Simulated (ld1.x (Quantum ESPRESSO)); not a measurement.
# Building the TM potential for gold (Au) (LDA (PZ), scalar-relativistic).

The input file (ld1.x (Quantum ESPRESSO) 7.5):

```
&input
   title='Au', zed=79., rel=1, dft='PZ', iswitch=3,
   config='[Xe] 4f14 5d10 6s1 6p0',
   nld=3, rlderiv=4.25, eminld=-3.0, emaxld=5.0, deld=0.02
 /
 &inputp
   pseudotype=2, tm=.true., lloc=1,
   nlcc=.false.,
   file_pseudopw='Au.UPF', file_wfcaegen='ae.wfc', file_wfcncgen='nc.wfc', file_beta='beta', file_chi='chi'
 /
3
6S  1  0   1.00   0.00  2.25  2.25  0.0
5D  3  2  10.00   0.00  1.75  1.75  0.0
6P  2  1   0.00   0.00  3.90  3.90  0.0
 &test
   configts(1)='5d10 6s1 6p0'
 /
```

Command:

```bash
ld1.x < Au.in > Au.out
```

Resulting log (shortened: banner, matrices, multipoles, cross overlaps and the repeated all-electron block are left out):

```
Program LD1 v.7.5
     --------------------------- All-electron run ----------------------------

     Au
     scalar relativistic calculation

     atomic number is 79.00
     dft =PZ   lsd =0 sic =0 latt =0  beta=0.20 tr2=1.0E-14
     Exchange-correlation= PZ
                           (   1   1   0   0   0   0   0)
     mesh =1279 r(mesh) = 100.03820 a.u. xmin = -7.00 dx = 0.01250
     1 Ry =  13.60569312 eV, c = 137.03599908

     n l     nl                  e(Ry)          e(Ha)          e(eV)
     1 0     1S 1( 2.00)     -5933.0796     -2966.5398    -80723.6610
     2 0     2S 1( 2.00)     -1046.9172      -523.4586    -14244.0335
     2 1     2P 1( 6.00)      -905.3134      -452.6567    -12317.4162
     3 0     3S 1( 2.00)      -247.0751      -123.5376     -3361.6284
     3 1     3P 1( 6.00)      -206.0142      -103.0071     -2802.9658
     4 0     4S 1( 2.00)       -53.5796       -26.7898      -728.9881
     4 1     4P 1( 6.00)       -40.1131       -20.0566      -545.7669
     3 2     3D 1(10.00)      -162.1082       -81.0541     -2205.5946
     5 0     5S 1( 2.00)        -7.9952        -3.9976      -108.7801
     5 1     5P 1( 6.00)        -4.4144        -2.2072       -60.0614
     4 2     4D 1(10.00)       -23.9517       -11.9758      -325.8790
     4 3     4F 1(14.00)        -5.9970        -2.9985       -81.5932
     5 2     5D 1(10.00)        -0.5231        -0.2615        -7.1170
     6 0     6S 1( 1.00)        -0.4476        -0.2238        -6.0902
     6 1     6P 1( 0.00)        -0.0652        -0.0326        -0.8866

     final scf error:  8.5E-15 reached in  42 iterations

     Etot =  -38002.740594 Ry,  -19001.370297 Ha, -517053.626353 eV

     Ekin =   42520.902916 Ry,   21260.451458 Ha,  578526.356382 eV
     Encl =  -94590.593079 Ry,  -47295.296540 Ha,-1286970.581760 eV
     Eh   =   14770.572661 Ry,    7385.286330 Ha,  200963.878873 eV
     Exc  =    -703.623091 Ry,    -351.811545 Ha,   -9573.279848 eV

     normalization and overlap integrals

     s(1S/1S) =  1.000000  <r> =   0.0169  <r2> =    0.0004  r(max) =   0.0104
     s(2S/2S) =  1.000000  <r> =   0.0712  <r2> =    0.0060  r(max) =   0.0604
     s(2P/2P) =  1.000000  <r> =   0.0643  <r2> =    0.0050  r(max) =   0.0501
     s(3S/3S) =  1.000000  <r> =   0.1840  <r2> =    0.0387  r(max) =   0.1704
     s(3P/3P) =  1.000000  <r> =   0.1852  <r2> =    0.0398  r(max) =   0.1683
     s(4S/4S) =  1.000000  <r> =   0.4073  <r2> =    0.1872  r(max) =   0.3841
     s(4P/4P) =  1.000000  <r> =   0.4339  <r2> =    0.2140  r(max) =   0.4038
     s(3D/3D) =  1.000000  <r> =   0.1677  <r2> =    0.0329  r(max) =   0.1378
     s(5S/5S) =  1.000000  <r> =   0.9257  <r2> =    0.9621  r(max) =   0.8441
     s(5P/5P) =  1.000000  <r> =   1.0720  <r2> =    1.3018  r(max) =   0.9565
     s(4D/4D) =  1.000000  <r> =   0.4586  <r2> =    0.2431  r(max) =   0.4088
     s(4F/4F) =  1.000000  <r> =   0.4987  <r2> =    0.3016  r(max) =   0.3746
     s(5D/5D) =  1.000000  <r> =   1.6216  <r2> =    3.1921  r(max) =   1.2129
     s(6S/6S) =  1.000000  <r> =   2.8367  <r2> =    9.2716  r(max) =   2.3234
     s(6P/6P) =  1.000000  <r> =   4.7661  <r2> =   27.5522  r(max) =   3.5098

     ------------------------ End of All-electron run ------------------------

     --------------------- Generating NC pseudopotential ---------------------

      Generating local pot.: lloc=1, matching radius rcloc =   3.9000

      Wfc   6S  rcut= 2.238  Using Troullier-Martins method

      Wfc   5D  rcut= 1.743  Using Troullier-Martins method

     ------------------- End of pseudopotential generation -------------------

     Computing logarithmic derivative in   4.26022
     Computing logarithmic derivative in   4.26022
     Computing the partial wave expansion
     R is outside the sphere for l=    0 j= 0.00
       no projector for channel:   1
     R is outside the sphere for l=    2 j= 0.00

     ---------------------- Testing the pseudopotential ----------------------

     Au
     scalar relativistic calculation

     atomic number is 79.00   valence charge is 11.00
     dft =PZ   lsd =0 sic =0 latt =0  beta=0.20 tr2=1.0E-14
     mesh =1279 r(mesh) = 100.03820 xmin = -7.00 dx = 0.01250

     n l     nl             e AE (Ry)        e PS (Ry)    De AE-PS (Ry)
     3 2     5D   1(10.00)       -0.52309       -0.52309        0.00000
     1 0     6S   1( 1.00)       -0.44762       -0.44762        0.00000
     2 1     6P   1( 0.00)       -0.06516       -0.06517        0.00000

     eps = 2.5E-16  iter =  6

     Etot =  -38002.740594 Ry,  -19001.370297 Ha, -517053.626353 eV
     Etotps =   -66.625556 Ry,     -33.312778 Ha,    -906.486869 eV

     Ekin =      49.281037 Ry,      24.640518 Ha,     670.502666 eV
     Encl =    -121.585631 Ry,     -60.792816 Ha,   -1654.256786 eV
     Ehrt =      64.085569 Ry,      32.042785 Ha,     871.928589 eV
     Ecxc =     -10.160820 Ry,      -5.080410 Ha,    -138.244993 eV
     Epseu=     -48.245711 Ry,     -24.122856 Ha,    -656.416344 eV

     ---------------------- End of pseudopotential test ----------------------
```

Generation and configuration tests took about 2.1 s on one core of a shared server CPU.

Transferability test of the new file with ld1.x, input:

```
&input
   title='Au', zed=79., rel=1, dft='PZ', iswitch=2,
   config='[Xe] 4f14 5d10 6s1 6p0'
 /
 &test
   file_pseudo='Au.UPF', nconf=10,
   configts(1)='5d10 6s1 6p0',
   configts(2)='5d10 6s0 6p0',
   configts(3)='5d9 6s0 6p0',
   configts(4)='5d8 6s0 6p0',
   configts(5)='5d9 6s1 6p0',
   configts(6)='5d10 6s0 6p1',
   configts(7)='5d9 6s1 6p1',
   configts(8)='5d10 6s0.5 6p0',
   configts(9)='5d10 6s1 6p0', lsdts(9)=1,
   configts(10)='5d9 6s0 6p0', lsdts(10)=1
 /
```

```bash
ld1.x < Au.test.in > Au.test.out
```

Pseudopotential blocks of its output, shortened (energy terms left out; the distinct warnings before each block abridged to one line each):

```
     ---------------------- Testing the pseudopotential ----------------------

     n l     nl             e AE (Ry)        e PS (Ry)    De AE-PS (Ry)
     3 2     5D   1(10.00)       -0.52309       -0.52309        0.00000
     1 0     6S   1( 1.00)       -0.44762       -0.44762        0.00000
     2 1     6P   1( 0.00)       -0.06516       -0.06517        0.00000

     eps = 1.1E-15  iter =  6

     Etot =  -38002.740594 Ry,  -19001.370297 Ha, -517053.626358 eV
     Etotps =   -66.625556 Ry,     -33.312778 Ha,    -906.486873 eV

     ---------------------- End of pseudopotential test ----------------------

          ---------------------- Testing the pseudopotential ----------------------

     n l     nl             e AE (Ry)        e PS (Ry)    De AE-PS (Ry)
     3 2     5D   1(10.00)       -1.14806       -1.14791       -0.00015
     1 0     6S   1( 0.00)       -0.99979       -1.00098        0.00119
     2 1     6P   1( 0.00)       -0.50634       -0.50845        0.00212

     eps = 1.1E-16  iter =  8

     Etot =  -38002.022189 Ry,  -19001.011095 Ha, -517043.851962 eV
     Etotps =   -65.906492 Ry,     -32.953246 Ha,    -896.703507 eV
     dEtot_ae =       0.718405 Ry
     dEtot_ps =       0.719064 Ry,   Delta E=      -0.000659 Ry

     ---------------------- End of pseudopotential test ----------------------

          Warning: n=3, l=2 expected 0 nodes, found 1
     ---------------------- Testing the pseudopotential ----------------------

     n l     nl             e AE (Ry)        e PS (Ry)    De AE-PS (Ry)
     3 2     5D   1( 9.00)       -2.03052       -2.04929        0.01877  !
     1 0     6S   1( 0.00)       -1.70315       -1.71277        0.00962  !
     2 1     6P   1( 0.00)       -1.08926       -1.10071        0.01145  !

     eps = 9.4E-16  iter =  7

     Etot =  -38000.441906 Ry,  -19000.220953 Ha, -517022.351110 eV
     Etotps =   -64.317340 Ry,     -32.158670 Ha,    -875.081995 eV
     dEtot_ae =       2.298688 Ry
     dEtot_ps =       2.308216 Ry,   Delta E=      -0.009528 Ry

     ---------------------- End of pseudopotential test ----------------------

          ---------------------- Testing the pseudopotential ----------------------

     n l     nl             e AE (Ry)        e PS (Ry)    De AE-PS (Ry)
     3 2     5D   1( 8.00)       -3.00733       -3.04976        0.04243  !
     1 0     6S   1( 0.00)       -2.47646       -2.51507        0.03861  !
     2 1     6P   1( 0.00)       -1.75223       -1.78860        0.03637  !

     eps = 1.2E-15  iter =  7

     Etot =  -37997.930679 Ry,  -18998.965339 Ha, -516988.184126 eV
     Etotps =   -61.775022 Ry,     -30.887511 Ha,    -840.491997 eV
     dEtot_ae =       4.809915 Ry
     dEtot_ps =       4.850534 Ry,   Delta E=      -0.040619 Ry

     ---------------------- End of pseudopotential test ----------------------

          ---------------------- Testing the pseudopotential ----------------------

     n l     nl             e AE (Ry)        e PS (Ry)    De AE-PS (Ry)
     3 2     5D   1( 9.00)       -1.31792       -1.32761        0.00969  !
     1 0     6S   1( 1.00)       -1.08260       -1.08338        0.00078
     2 1     6P   1( 0.00)       -0.55912       -0.56022        0.00109

     eps = 3.5E-15  iter = 12

     Etot =  -38001.831099 Ry,  -19000.915549 Ha, -517041.252042 eV
     Etotps =   -65.711331 Ry,     -32.855665 Ha,    -894.048200 eV
     dEtot_ae =       0.909495 Ry
     dEtot_ps =       0.914226 Ry,   Delta E=      -0.004730 Ry

     ---------------------- End of pseudopotential test ----------------------

          ---------------------- Testing the pseudopotential ----------------------

     n l     nl             e AE (Ry)        e PS (Ry)    De AE-PS (Ry)
     3 2     5D   1(10.00)       -0.67520       -0.67434       -0.00085
     1 0     6S   1( 0.00)       -0.56243       -0.56188       -0.00055
     2 1     6P   1( 1.00)       -0.14804       -0.14807        0.00003

     eps = 9.8E-15  iter = 21

     Etot =  -38002.343813 Ry,  -19001.171907 Ha, -517048.227878 eV
     Etotps =   -66.228905 Ry,     -33.114452 Ha,    -901.090151 eV
     dEtot_ae =       0.396781 Ry
     dEtot_ps =       0.396652 Ry,   Delta E=       0.000129 Ry

     ---------------------- End of pseudopotential test ----------------------

          ---------------------- Testing the pseudopotential ----------------------

     n l     nl             e AE (Ry)        e PS (Ry)    De AE-PS (Ry)
     3 2     5D   1( 9.00)       -0.81985       -0.82871        0.00887  !
     1 0     6S   1( 1.00)       -0.61980       -0.61846       -0.00134
     2 1     6P   1( 1.00)       -0.16832       -0.16738       -0.00093

     eps = 3.0E-15  iter = 16

     Etot =  -38002.188061 Ry,  -19001.094031 Ha, -517046.108761 eV
     Etotps =   -66.068055 Ry,     -33.034027 Ha,    -898.901679 eV
     dEtot_ae =       0.552533 Ry
     dEtot_ps =       0.557502 Ry,   Delta E=      -0.004968 Ry

     ---------------------- End of pseudopotential test ----------------------

          ---------------------- Testing the pseudopotential ----------------------

     n l     nl             e AE (Ry)        e PS (Ry)    De AE-PS (Ry)
     3 2     5D   1(10.00)       -0.82550       -0.82496       -0.00054
     1 0     6S   1( 0.50)       -0.71616       -0.71645        0.00030
     2 1     6P   1( 0.00)       -0.27471       -0.27526        0.00055

     eps = 6.2E-15  iter =  9

     Etot =  -38002.450479 Ry,  -19001.225240 Ha, -517049.679143 eV
     Etotps =   -66.335272 Ry,     -33.167636 Ha,    -902.537349 eV
     dEtot_ae =       0.290115 Ry
     dEtot_ps =       0.290285 Ry,   Delta E=      -0.000170 Ry

     ---------------------- End of pseudopotential test ----------------------

          ---------------------- Testing the pseudopotential ----------------------

     n l     nl             e AE (Ry)        e PS (Ry)    De AE-PS (Ry)
     3 2     5D   1( 5.00)       -0.52987       -0.53119        0.00131
     1 0     6S   1( 1.00)       -0.46498       -0.46539        0.00041
     2 1     6P   1( 0.00)       -0.07670       -0.07670        0.00000
     3 2     5D   2( 5.00)       -0.51228       -0.51096       -0.00132
     1 0     6S   2( 0.00)       -0.42529       -0.42480       -0.00049
     2 1     6P   2( 0.00)       -0.04980       -0.04976       -0.00004

     eps = 7.1E-15  iter = 14

     Etot =  -38002.750419 Ry,  -19001.375209 Ha, -517053.760025 eV
     Etotps =   -66.635612 Ry,     -33.317806 Ha,    -906.623682 eV
     dEtot_ae =      -0.009824 Ry
     dEtot_ps =      -0.010055 Ry,   Delta E=       0.000231 Ry

     ---------------------- End of pseudopotential test ----------------------

          ---------------------- Testing the pseudopotential ----------------------

     n l     nl             e AE (Ry)        e PS (Ry)    De AE-PS (Ry)
     3 2     5D   1( 5.00)       -2.05044       -2.08123        0.03079  !
     1 0     6S   1( 0.00)       -1.71487       -1.72810        0.01323  !
     2 1     6P   1( 0.00)       -1.09631       -1.10979        0.01348  !
     3 2     5D   2( 4.00)       -2.00893       -2.01378        0.00485
     1 0     6S   2( 0.00)       -1.69042       -1.69603        0.00562  !
     2 1     6P   2( 0.00)       -1.08158       -1.09082        0.00924  !

     eps = 5.1E-15  iter =  9

     Etot =  -38000.452273 Ry,  -19000.226136 Ha, -517022.492159 eV
     Etotps =   -64.334187 Ry,     -32.167093 Ha,    -875.311204 eV
     dEtot_ae =       2.288321 Ry
     dEtot_ps =       2.291369 Ry,   Delta E=      -0.003048 Ry

     ---------------------- End of pseudopotential test ----------------------
```
